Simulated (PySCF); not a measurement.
PySCF input file for CBr2ClF, SMILES FC(Cl)(Br)Br, PBE/def2-TZVP. Coordinates come from a B3LYP-D3(BJ)/def2-SVP optimisation.

```python
import numpy as np
from pyscf import gto, scf, dft, lo
from pyscf.data import radii
from pyscf.prop.polarizability import rks as pol

mol = gto.M(
    atom='''
    F    -1.66708609   -0.59432391   -0.00000000
    C    -0.34841930   -0.41421987   -0.00000000
    Cl    0.45311451   -1.99810201   -0.00000001
    Br    0.13416206    0.59717098   -1.60863642
    Br    0.13416206    0.59717098    1.60863643
    ''',
    basis='def2-TZVP',
    charge=0,
    spin=0,
    symmetry=True,
    max_memory=1600,
    verbose=4,
)
mf = dft.RKS(mol, xc='pbe').density_fit(auxbasis='def2-universal-jkfit')
mf.grids.level = 3
mf.conv_tol = 1e-10
mf.max_cycle = 100
mf.kernel()
mf.analyze()

# [left out here: the lines that compute and print the populations, bond orders and multipoles]
```

Output:

```
PySCF version 2.14.0

[INPUT] verbose = 4
[INPUT] num. atoms = 5
[INPUT] num. electrons = 102
[INPUT] charge = 0
[INPUT] spin (= nelec alpha-beta = 2S) = 0
[INPUT] symmetry True subgroup None
[INPUT] Mole.unit = angstrom
[INPUT] Symbol           X                Y                Z      unit          X                Y                Z       unit  Magmom
[INPUT]  1 F     -1.667086090000  -0.594323910000   0.000000000000 AA   -3.150336136172  -1.123109419181   0.000000000000 Bohr   0.0
[INPUT]  2 C     -0.348419300000  -0.414219870000   0.000000000000 AA   -0.658417053513  -0.782762109653   0.000000000000 Bohr   0.0
[INPUT]  3 Cl     0.453114510000  -1.998102010000  -0.000000010000 AA    0.856262326966  -3.775865567843  -0.000000018897 Bohr   0.0
[INPUT]  4 Br     0.134162060000   0.597170980000  -1.608636420000 AA    0.253529549707   1.128489601738  -3.039882267801 Bohr   0.0
[INPUT]  5 Br     0.134162060000   0.597170980000   1.608636430000 AA    0.253529549707   1.128489601738   3.039882286698 Bohr   0.0

nuclear repulsion = 727.4927238072
point group symmetry = Cs
symmetry origin: [4.81694893e-09 3.70534522e-10 3.33481084e-09]
symmetry axis x: [ 1.00000000e+00 -4.32643488e-09  1.99621905e-10]
symmetry axis y: [-4.32643488e-09 -1.00000000e+00  6.52442478e-09]
symmetry axis z: [-1.99621876e-10  6.52442479e-09  1.00000000e+00]
num. orbitals of irrep A' = 115
num. orbitals of irrep A" = 80
number of shells = 67
number of NR pGTOs = 361
number of NR cGTOs = 195
basis = def2-TZVP
ecp = {}


[settings echo left out]
init E= -5743.83302852874
HOMO (A") = -0.274963388677559  LUMO (A') = -0.0965634148251908  gap/eV = 4.85451
cycle= 1 E= -5745.32714309902  delta_E= -1.49  |g|= 0.812  |ddm|= 2.23
HOMO (A") = -0.275152124796145  LUMO (A') = -0.176414937300336  gap/eV = 2.68678
cycle= 2 E= -5744.87862253288  delta_E= 0.449  |g|= 1.73  |ddm|= 1.14
HOMO (A") = -0.257059264182669  LUMO (A') = -0.101787983153962  gap/eV = 4.22515
[...]
MO #140 (A' #82), energy= 2.13240144157214 occ= 0
MO #141 (A" #59), energy= 2.13285862487183 occ= 0
MO #142 (A' #83), energy= 2.20833725386156 occ= 0
MO #143 (A" #60), energy= 2.30295380909285 occ= 0
MO #144 (A' #84), energy= 2.3096035346545 occ= 0
MO #145 (A' #85), energy= 2.33184588613234 occ= 0
MO #146 (A" #61), energy= 2.40060589406018 occ= 0
MO #147 (A' #86), energy= 2.57942159247132 occ= 0
MO #148 (A" #62), energy= 2.6686808232766 occ= 0
MO #149 (A' #87), energy= 2.80958062998418 occ= 0
MO #150 (A" #63), energy= 2.95676719208961 occ= 0
MO #151 (A' #88), energy= 3.03280758821789 occ= 0
MO #152 (A" #64), energy= 3.03472314565756 occ= 0
MO #153 (A' #89), energy= 3.04628754558443 occ= 0
MO #154 (A" #65), energy= 3.14470914808267 occ= 0
MO #155 (A" #66), energy= 3.17913525038893 occ= 0
MO #156 (A' #90), energy= 3.2558685327934 occ= 0
MO #157 (A' #91), energy= 3.33889064042845 occ= 0
MO #158 (A' #92), energy= 3.39326163766076 occ= 0
MO #159 (A" #67), energy= 3.46982829604659 occ= 0
MO #160 (A' #93), energy= 3.47661037731429 occ= 0
MO #161 (A" #68), energy= 3.65776283462294 occ= 0
MO #162 (A' #94), energy= 3.68423343189303 occ= 0
MO #163 (A' #95), energy= 3.736432127149 occ= 0
MO #164 (A' #96), energy= 3.84335653561849 occ= 0
MO #165 (A' #97), energy= 3.88088976764726 occ= 0
MO #166 (A" #69), energy= 3.88582023972045 occ= 0
MO #167 (A" #70), energy= 3.91044355283514 occ= 0
MO #168 (A' #98), energy= 3.99316627209817 occ= 0
MO #169 (A" #71), energy= 4.05758047627986 occ= 0
MO #170 (A" #72), energy= 4.07367256338212 occ= 0
MO #171 (A' #99), energy= 4.07725084470119 occ= 0
MO #172 (A' #100), energy= 4.09393786309734 occ= 0
MO #173 (A" #73), energy= 4.39211266725419 occ= 0
MO #174 (A' #101), energy= 4.44359867829509 occ= 0
MO #175 (A' #102), energy= 4.99472735061664 occ= 0
MO #176 (A' #103), energy= 6.67345617416483 occ= 0
MO #177 (A" #74), energy= 6.67361505503734 occ= 0
MO #178 (A" #75), energy= 6.77396935929794 occ= 0
MO #179 (A' #104), energy= 6.7779290139283 occ= 0
MO #180 (A" #76), energy= 7.02330184114841 occ= 0
MO #181 (A' #105), energy= 7.03934114911744 occ= 0
MO #182 (A' #106), energy= 7.11363859357242 occ= 0
MO #183 (A" #77), energy= 7.34170036168823 occ= 0
MO #184 (A' #107), energy= 7.35727060451051 occ= 0
MO #185 (A' #108), energy= 8.1403293368458 occ= 0
MO #186 (A" #78), energy= 8.15422890861532 occ= 0
MO #187 (A' #109), energy= 8.60197038459197 occ= 0
MO #188 (A" #79), energy= 8.60224003140381 occ= 0
MO #189 (A' #110), energy= 8.75887152929786 occ= 0
MO #190 (A" #80), energy= 10.5287519074203 occ= 0
MO #191 (A' #111), energy= 10.5290497174378 occ= 0
MO #192 (A' #112), energy= 11.0292207505504 occ= 0
MO #193 (A' #113), energy= 21.7352192178637 occ= 0
MO #194 (A' #114), energy= 24.9592753525421 occ= 0
MO #195 (A' #115), energy= 56.6050091981632 occ= 0
 ** Mulliken pop on meta-lowdin orthogonal AOs  **
 ** Mulliken pop  **
pop of  0 F 1s            1.99995
pop of  0 F 2s            1.83827
pop of  0 F 3s            0.00484
pop of  0 F 4s            0.00061
pop of  0 F 5s            0.00005
pop of  0 F 2px           1.51563
pop of  0 F 2py           1.90759
pop of  0 F 2pz           1.91156
pop of  0 F 3px           0.00170
pop of  0 F 3py           0.00327
pop of  0 F 3pz           0.00314
pop of  0 F 4px           0.00032
pop of  0 F 4py           0.00009
pop of  0 F 4pz           0.00009
pop of  0 F 3dxy          0.00183
pop of  0 F 3dyz          0.00011
pop of  0 F 3dz^2         0.00124
pop of  0 F 3dxz          0.00165
pop of  0 F 3dx2-y2       0.00349
pop of  0 F 4dxy          0.00021
pop of  0 F 4dyz          0.00002
pop of  0 F 4dz^2         0.00015
pop of  0 F 4dxz          0.00018
pop of  0 F 4dx2-y2       0.00041
pop of  0 F 4f-3          0.00010
pop of  0 F 4f-2          0.00001
pop of  0 F 4f-1          0.00001
pop of  0 F 4f+0          0.00003
pop of  0 F 4f+1          0.00010
pop of  0 F 4f+2          0.00005
pop of  0 F 4f+3          0.00015
pop of  1 C 1s            1.99988
pop of  1 C 2s            1.08809
pop of  1 C 3s            0.00696
pop of  1 C 4s            0.00224
pop of  1 C 5s            0.00021
pop of  1 C 2px           0.75886
pop of  1 C 2py           0.92009
pop of  1 C 2pz           0.94016
pop of  1 C 3px           0.00960
pop of  1 C 3py           0.00526
pop of  1 C 3pz           0.00379
pop of  1 C 4px           0.00109
pop of  1 C 4py           0.00112
pop of  1 C 4pz           0.00156
pop of  1 C 3dxy          0.00674
pop of  1 C 3dyz          0.00540
pop of  1 C 3dz^2         0.00546
pop of  1 C 3dxz          0.00688
pop of  1 C 3dx2-y2       0.00551
pop of  1 C 4dxy          0.00018
pop of  1 C 4dyz          0.00009
pop of  1 C 4dz^2         0.00024
pop of  1 C 4dxz          0.00024
pop of  1 C 4dx2-y2       0.00041
pop of  1 C 4f-3          0.00029
pop of  1 C 4f-2          0.00008
pop of  1 C 4f-1          0.00101
pop of  1 C 4f+0          0.00018
pop of  1 C 4f+1          0.00027
pop of  1 C 4f+2          0.00019
pop of  1 C 4f+3          0.00086
pop of  2 Cl 1s           1.99999
pop of  2 Cl 2s           1.99963
pop of  2 Cl 3s           1.88836
pop of  2 Cl 4s           0.00318
pop of  2 Cl 5s           0.00022
pop of  2 Cl 2px          1.99989
pop of  2 Cl 2py          1.99986
pop of  2 Cl 2pz          1.99990
pop of  2 Cl 3px          1.80783
pop of  2 Cl 3py          1.34192
pop of  2 Cl 3pz          1.94253
pop of  2 Cl 4px          0.00297
pop of  2 Cl 4py          0.00431
pop of  2 Cl 4pz          0.00224
pop of  2 Cl 5px          0.00017
pop of  2 Cl 5py          0.00043
pop of  2 Cl 5pz          0.00011
pop of  2 Cl 6px          0.00011
pop of  2 Cl 6py          0.00006
pop of  2 Cl 6pz          0.00013
pop of  2 Cl 3dxy         0.00564
pop of  2 Cl 3dyz         0.00327
pop of  2 Cl 3dz^2        0.00249
pop of  2 Cl 3dxz         0.00066
pop of  2 Cl 3dx2-y2      0.00451
pop of  2 Cl 4dxy         0.00018
pop of  2 Cl 4dyz         0.00030
pop of  2 Cl 4dz^2        0.00004
pop of  2 Cl 4dxz         0.00010
pop of  2 Cl 4dx2-y2      0.00032
pop of  2 Cl 4f-3         0.00031
pop of  2 Cl 4f-2         0.00013
pop of  2 Cl 4f-1         0.00023
pop of  2 Cl 4f+0         0.00012
pop of  2 Cl 4f+1         0.00008
pop of  2 Cl 4f+2         0.00012
pop of  2 Cl 4f+3         0.00049
pop of  3 Br 1s           1.99997
pop of  3 Br 2s           1.99923
pop of  3 Br 3s           1.99794
pop of  3 Br 4s           1.93800
pop of  3 Br 5s           0.00262
pop of  3 Br 6s           0.00185
pop of  3 Br 2px          1.99998
pop of  3 Br 2py          1.99998
pop of  3 Br 2pz          1.99998
pop of  3 Br 3px          1.99975
pop of  3 Br 3py          1.99970
pop of  3 Br 3pz          1.99962
pop of  3 Br 4px          1.91637
pop of  3 Br 4py          1.74210
pop of  3 Br 4pz          1.38910
pop of  3 Br 5px          0.00180
pop of  3 Br 5py          0.00264
pop of  3 Br 5pz          0.00343
pop of  3 Br 6px          0.00019
pop of  3 Br 6py          0.00025
pop of  3 Br 6pz          0.00036
pop of  3 Br 3dxy         1.99989
pop of  3 Br 3dyz         1.99986
pop of  3 Br 3dz^2        1.99986
pop of  3 Br 3dxz         1.99987
pop of  3 Br 3dx2-y2      1.99989
pop of  3 Br 4dxy         0.00106
pop of  3 Br 4dyz         0.00360
pop of  3 Br 4dz^2        0.00327
pop of  3 Br 4dxz         0.00199
pop of  3 Br 4dx2-y2      0.00117
pop of  3 Br 5dxy         0.00024
pop of  3 Br 5dyz         0.00018
pop of  3 Br 5dz^2        0.00039
pop of  3 Br 5dxz         0.00042
pop of  3 Br 5dx2-y2      0.00025
pop of  3 Br 6dxy         0.00002
pop of  3 Br 6dyz         0.00004
pop of  3 Br 6dz^2        0.00004
pop of  3 Br 6dxz         0.00003
pop of  3 Br 6dx2-y2      0.00002
pop of  3 Br 4f-3         0.00006
pop of  3 Br 4f-2         0.00029
pop of  3 Br 4f-1         0.00051
pop of  3 Br 4f+0         0.00032
pop of  3 Br 4f+1         0.00026
pop of  3 Br 4f+2         0.00026
pop of  3 Br 4f+3         0.00006
pop of  4 Br 1s           1.99997
pop of  4 Br 2s           1.99923
pop of  4 Br 3s           1.99794
pop of  4 Br 4s           1.93800
pop of  4 Br 5s           0.00262
pop of  4 Br 6s           0.00185
pop of  4 Br 2px          1.99998
pop of  4 Br 2py          1.99998
pop of  4 Br 2pz          1.99998
pop of  4 Br 3px          1.99975
pop of  4 Br 3py          1.99970
pop of  4 Br 3pz          1.99962
pop of  4 Br 4px          1.91637
pop of  4 Br 4py          1.74210
pop of  4 Br 4pz          1.38910
pop of  4 Br 5px          0.00180
pop of  4 Br 5py          0.00264
pop of  4 Br 5pz          0.00343
pop of  4 Br 6px          0.00019
pop of  4 Br 6py          0.00025
pop of  4 Br 6pz          0.00036
pop of  4 Br 3dxy         1.99989
pop of  4 Br 3dyz         1.99986
pop of  4 Br 3dz^2        1.99986
pop of  4 Br 3dxz         1.99987
pop of  4 Br 3dx2-y2      1.99989
pop of  4 Br 4dxy         0.00106
pop of  4 Br 4dyz         0.00360
pop of  4 Br 4dz^2        0.00327
pop of  4 Br 4dxz         0.00199
pop of  4 Br 4dx2-y2      0.00117
pop of  4 Br 5dxy         0.00024
pop of  4 Br 5dyz         0.00018
pop of  4 Br 5dz^2        0.00039
pop of  4 Br 5dxz         0.00042
pop of  4 Br 5dx2-y2      0.00025
pop of  4 Br 6dxy         0.00002
pop of  4 Br 6dyz         0.00004
pop of  4 Br 6dz^2        0.00004
pop of  4 Br 6dxz         0.00003
pop of  4 Br 6dx2-y2      0.00002
pop of  4 Br 4f-3         0.00006
pop of  4 Br 4f-2         0.00029
pop of  4 Br 4f-1         0.00051
pop of  4 Br 4f+0         0.00032
pop of  4 Br 4f+1         0.00026
pop of  4 Br 4f+2         0.00026
pop of  4 Br 4f+3         0.00006
 [note: PySCF takes these on meta-Lowdin orbitals]
 ** Mulliken atomic charges  **
charge of    0F =     -0.19687
charge of    1C =      0.22704
charge of    2Cl =     -0.01281
charge of    3Br =     -0.00868
charge of    4Br =     -0.00868
Dipole moment(X, Y, Z, Debye):  0.24733, -0.00618,  0.00000
Mulliken charges [-0.0657  0.1452 -0.0237 -0.0279 -0.0279] spin [0. 0. 0. 0. 0.]
lowdin charges [ 0.2276 -1.1707  0.3731  0.285   0.285 ] spin [0. 0. 0. 0. 0.]
meta_lowdin charges [-0.1969  0.227  -0.0128 -0.0087 -0.0087] spin [0. 0. 0. 0. 0.]
IAO charges [-0.2113  0.1577  0.0056  0.0239  0.0239] spin [0. 0. 0. 0. 0.]
bond order F1-C2: Mayer 1.162, Wiberg (Lowdin) 1.860
bond order F1-Cl3: Mayer 0.023, Wiberg (Lowdin) 0.107
bond order C2-Cl3: Mayer 1.167, Wiberg (Lowdin) 1.709
bond order F1-Br4: Mayer 0.033, Wiberg (Lowdin) 0.117
bond order C2-Br4: Mayer 1.088, Wiberg (Lowdin) 1.577
bond order Cl3-Br4: Mayer 0.052, Wiberg (Lowdin) 0.144
bond order F1-Br5: Mayer 0.033, Wiberg (Lowdin) 0.117
bond order C2-Br5: Mayer 1.088, Wiberg (Lowdin) 1.577
bond order Cl3-Br5: Mayer 0.052, Wiberg (Lowdin) 0.144
bond order Br4-Br5: Mayer 0.057, Wiberg (Lowdin) 0.161
dipole / D [ 0.2473 -0.0062  0.    ] traceless quadrupole (Buckingham) / D A [[-2.3219 -0.2659 -0.    ]
 [-0.2659  0.8083  0.    ]
 [-0.      0.      1.5136]]
ESP charges [ 0.1069 -0.4028  0.113   0.0915  0.0915]
Isotropic polarizability 66.7424115384
Polarizability anisotropy 25.4035154921
```

The calculation finished and met its thresholds.

Cost: about 80 core-seconds (a rough figure).
